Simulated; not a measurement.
The gradient vanishes at this geometry of [SnCl3]+.

```xyz
4

Sn    -0.3102    -0.8072    -0.1958
Cl     1.8738     0.2765    -0.5316
Cl    -1.0182    -0.8578     2.0094
Cl    -0.5453     1.3886    -1.2819
```
Charge +1, spin multiplicity 3.

Is this stationary point a minimum or a saddle point for PBE/def2-TZVP with def2 ECPs, unrestricted? Give the evidence from the Hessian.

Minimum. Harmonic wavenumbers (cm⁻¹): 62, 80, 160, 240, 302, 354. At this level the state lies 41.4 kcal/mol above the end found at multiplicity 1. At this point <S²> = 2.00.  Spin–orbit coupling is left out, which matters for heavy atoms.
